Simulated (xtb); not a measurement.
FK, charge -1, doublet, at the geometry of the source list (GFN-xTB shapes and energies of metal compounds can be far from the true ones) (a state made from the parent by changing its charge; the spin is typed, not shown lowest).

xtb was given this input:
```
$ xtb mol.xyz --gfn 0 --chrg -1 --uhf 1 --alpb water --json

# file mol.xyz
2

K     -0.53980000    -0.44520000    -0.72920000
F      0.53980000     0.44520000     0.72920000
```

Task: Predict the partial charges in atom order from GFN0-xTB with ALPB(water) run with xtb 6.7.1.

Result: K1 -0.09, F2 -0.91

Task: What total energy does GFN0-xTB with ALPB(water) give?

Result: -5.4306 Eh
